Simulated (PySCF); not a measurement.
Level of theory: PBE-D3(BJ)/def2-TZVP // PBE0-D3(BJ)/def2-SVP in PySCF. Gas-phase values, no solvent. One relaxed conformer stands for a flexible species; it need not be the lowest. Excitations are Tamm–Dancoff values on a coarser integration grid. The basis has no diffuse functions, so Rydberg states are missing or too high.

Reference species (SMILES): `CCC([SiH3])([SiH3])[SiH3]` (C–C–C–Si torsion 62°) (neutral, multiplicity 1).

```
Item                   Result
-------------------  --------
HOMO                 -7.11 eV
T1 excitation (TDA)   6.20 eV
```

Changed species: `CCC([SiH3])(CC)CC` (3 of 4 SiH3 replaced by C2H5; the reference has 1 of 4 SiH3 replaced by C2H5).

### Question
Predict the effect on the HOMO and T1 excitation (TDA).

### Answer
the HOMO goes up by 0.55 eV, to -6.56 eV; the T1 excitation (TDA) increases by 0.36 eV, to 6.56 eV.
